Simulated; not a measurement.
Reactions of C₅H₅Cl₂F₃O₃Ti, SMILES `CC1=CC(C(F)(F)F)=[O+][Ti-]([OH])([Cl])([Cl])[O]1`.

Computed with an electronic-structure code on PBE0-D4/def2-TZVP structures; ΔE is electronic, products minus reactants. CCSD(T)/CBS is the MP2 limit (def2-TZVPP, def2-QZVPP) plus CCSD(T) − MP2 in def2-TZVPP, frozen cores. This one scheme is used for every species. DFT in def2-TZVPP. B3LYP here is the variant with VWN-RPA as its local correlation; programs differ in this. For Ti outer-core shells are correlated without core-valence functions, which leaves a few kJ/mol of doubt a bond. Scalar relativity is left out up to krypton. Each species was taken in one conformer, which may not be the lowest.

```json
{"reaction": "`CC1=CC(C(F)(F)F)=[O+][Ti-]([OH])([Cl])([Cl])[O]1` + H–F → `CC1=CC(C(F)(F)F)=[O+][Ti-]([F])([Cl])([Cl])[O]1` + H₂O", "CCSD(T)/CBS(def2) (kcal/mol)": "-7.2"}
{"reaction": "`CC1=CC(C(F)(F)F)=[O+][Ti-]([OH])([Cl])([Cl])[O]1` + `[OH][Ti]([OH])([F])[Cl]` → `CC1=CC(C(F)(F)F)=[O+][Ti-]([OH])([F])([Cl])[O]1` + `[OH][Ti]([OH])([Cl])[Cl]`", "CCSD(T)/CBS(def2) (kcal/mol)": "?"}
{"reaction": "`CC1=CC(C(F)(F)F)=[O+][Ti-]([OH])([Cl])([Cl])[O]1` + H–F → `CC1=CC(C(F)(F)F)=[O+][Ti-]([OH])([F])([Cl])[O]1` + HCl", "CCSD(T)/CBS(def2) (kcal/mol)": "-4.1"}
{"reaction": "`CC1=CC(C(F)(F)F)=[O+][Ti-]([OH])([Cl])([Cl])[O]1` + HCl → `CC1=CC(C(F)(F)F)=[O+][Ti-]([Cl])([Cl])([Cl])[O]1` + H₂O", "CCSD(T)/CBS(def2) (kcal/mol)": "-4.8"}
{"reaction": "`CC1=CC(C(F)(F)F)=[O+][Ti-]([OH])([Cl])([Cl])[O]1` + `[OH][Ti]([OH])([OH])[F]` → `CC1=CC(C(F)(F)F)=[O+][Ti-]([OH])([OH])([F])[O]1` + `[OH][Ti]([OH])([Cl])[Cl]`", "CCSD(T)/CBS(def2) (kcal/mol)": "-3.2"}
```

**Question.** Fill in the missing values. (Best estimate.)

**Answer.** The calculation gave: `CC1=CC(C(F)(F)F)=[O+][Ti-]([OH])([Cl])([Cl])[O]1` + `[OH][Ti]([OH])([F])[Cl]` → `CC1=CC(C(F)(F)F)=[O+][Ti-]([OH])([F])([Cl])[O]1` + `[OH][Ti]([OH])([Cl])[Cl]`: -2.1 kcal/mol.

Largest T1 diagnostic: 0.024, for `[OH][Ti]([OH])([Cl])[Cl]`.

Wall-clock times of runs on species here (2 to 20 atoms): CCSD(T)/def2-QZVPP single point (3 runs), 0.75 to 1.4 s each on 2 threads; MP2/def2-QZVPP single point (8 runs), 6.5 to 24 s each on 4 to 11 threads, plus one NVIDIA H100 GPU for 5 of the runs; PBE0-D4/def2-TZVP relaxation (11 runs), 0.65 to 51 s each on 2 to 11 threads, plus one NVIDIA H100 GPU for 5 of the runs; CCSD(T)/def2-TZVPP single point (11 runs), 0.25 s to 4.7 min each on 2 to 11 threads, plus one NVIDIA H100 GPU for 5 of the runs. They ran on AMD EPYC 7R13 or Arm Neoverse V1 (where recorded). Some hosts were shared with other jobs. The program was a development build.
